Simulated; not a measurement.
Species: Db III. Configuration: [Rn] 5f14 6d2.25 7s0.75 (fractional occupations, a model configuration).

All-electron calculation, Dirac Kohn-Sham, SOGGA, spin-unpolarised, spherical densities, finite nucleus; open shells fill j = l - 1/2 first; Fermi nuclear charge, rms radius 5.96 fm (estimated from 0.836 A^(1/3) + 0.57 fm). Program: a radial shooting solver on a logarithmic mesh with Libxc functionals.

Energy parts (eV):
| part | energy |
|---|---|
| total | -1080521.73 |
| kinetic | 1444933.42 |
| electron-nucleus | -2901157.79 |
| Hartree | 392212.18 |
| exchange-correlation | -16509.54 |

Orbitals (lengths in bohr, moments of r in powers of bohr; <r^-3> diverges for s and p1/2):
orbital  occ.  eigenvalue (eV)   <1/r>  <r^-3>      <r^2>
1s1/2       2        -161042.1   159.1       -  0.0001760
2s1/2       2        -31742.61   41.66       -   0.002529
2p1/2       2        -30825.10   41.90       -   0.001674
2p3/2       4        -23257.51   26.61   57750   0.002825
3s1/2       2        -8351.074   14.85       -    0.01653
3p1/2       2        -7913.466   14.81       -    0.01458
3p3/2       4        -6111.089   10.74   15210    0.02056
3d3/2       4        -5423.839   10.65    2743    0.01516
3d5/2       6        -5091.990   9.960    1928    0.01671
4s1/2       2        -2300.474   6.356       -    0.07481
4p1/2       2        -2091.908   6.262       -    0.07320
4p3/2       4        -1591.976   4.871    4313    0.09807
4d3/2       4        -1264.622   4.702   751.1    0.09435
4d5/2       6        -1178.737   4.458   510.8     0.1017
4f5/2       6        -747.4644   4.233   135.6    0.08962
4f7/2       8        -722.9361   4.141   124.3    0.09292
5s1/2       2        -563.3993   2.912       -     0.2982
5p1/2       2        -474.0691   2.804       -     0.3138
5p3/2       4        -338.6992   2.264    1159     0.4206
5d3/2       4        -208.2400   2.049   176.7     0.4943
5d5/2       6        -188.5192   1.948   117.4     0.5362
6s1/2       2         -99.5813   1.228       -      1.385
6p1/2       2         -71.1797   1.107       -      1.669
6p3/2       4         -48.4133  0.8749   179.4      2.465
5f5/2       6         -41.3052   1.485   19.32     0.9403
5f7/2       8         -37.9690   1.442   17.19     0.9998
7s1/2    0.75         -20.1062  0.4557       -      8.629
6d3/2    2.25         -18.8666  0.6033   13.71      5.141
6d5/2       0         -17.4006  0.5649   8.519      5.797

The highest occupied level is 6d3/2 at -18.867 eV. Summed over all electrons, <r^2> = 59.03 bohr^2, which gives a Langevin (diamagnetic) susceptibility term of -46.8 x 10^-6 cm^3/mol. The density falls to 0.001 e/bohr^3 at r = 4.04 bohr. The electron density at the nucleus is 1.875e+07 e/bohr^3.

Cost: the calculation behind this took 0.18 s on one thread (processor not recorded).
